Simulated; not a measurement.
Basis sets compared for cis-[CoF2(acac)2]- (C₁₀H₁₄CoF₂O₄⁻). Charge -1, multiplicity 1. Geometry r2SCAN-D4/def2-SVP. The program on 2 threads of AMD EPYC 7R13 on a shared host and a share (18 GiB) of an NVIDIA H100 80GB HBM3; times are rough, and most runs start from earlier orbitals.

```xyz
31

C     2.081   -0.916    0.916
C     3.585   -0.782    0.803
C     1.540   -2.006    1.625
C     0.154   -2.248    1.713
C    -0.334   -3.489    2.430
C    -0.781    2.601   -0.799
C    -0.778    4.115   -0.809
C    -1.366    1.909   -1.878
C    -1.348    0.504   -1.984
C    -1.927   -0.151   -3.221
Co   -0.457    0.257    0.666
F    -0.019    0.636    2.366
F    -2.205    0.614    0.876
O     1.422   -0.011    0.334
O    -0.765   -1.527    1.235
O    -0.227    2.085    0.211
O    -0.876   -0.297   -1.132
H     4.126   -1.656    1.194
H     3.859   -0.616   -0.251
H     3.900    0.117    1.359
H     2.224   -2.723    2.086
H     0.479   -4.181    2.692
H    -1.077   -4.004    1.802
H    -0.855   -3.177    3.350
H    -1.114    4.539   -1.766
H    -1.441    4.469   -0.002
H     0.234    4.479   -0.573
H    -1.808    2.489   -2.692
H    -2.196    0.571   -4.005
H    -2.827   -0.719   -2.929
H    -1.205   -0.881   -3.619
```

Single mean-field runs in def2-TZVP are fitted with def2-universal-jkfit. The restricted singlet is unstable towards broken spin symmetry in Hartree–Fock (as tested in another run); at PBE-D4/def2-SVP, PBE-D4/def2-TZVP, PBE0-D4/def2-SVP, PBE0-D4/def2-TZVP this wasn't settled. At PBE-D4/def2-SVP the highest occupied level of the charge -1 singlet lies above zero (up to 0.25 eV). The electron is either unbound and held by the finite basis, or the level is raised by self-interaction error. No other spin state of charge -1 was run. Another isomer (singlet) lies 0.07 eV lower at PBE0-D4/def2-TZVP; other spin states weren't run for this one.

```csv
level,functions,energy (Eh),HOMO (eV),LUMO (eV),wall time
PBE-D4/def2-SVP,325,-2271.0021,0.25,1.65,4.9 s
PBE0-D4/def2-SVP,325,-2271.0059,-2.33,2.60,7 s
```

Estimate the rows for PBE-D4/def2-TZVP (with forces), PBE0-D4/def2-TZVP.


```
                         level  functions  energy (Eh)  HOMO (eV)  LUMO (eV)  wall time
PBE-D4/def2-TZVP (with forces)        625   -2272.2258      -0.19       1.33      7.5 s
             PBE0-D4/def2-TZVP        625   -2272.2133      -2.63       2.36       12 s
```
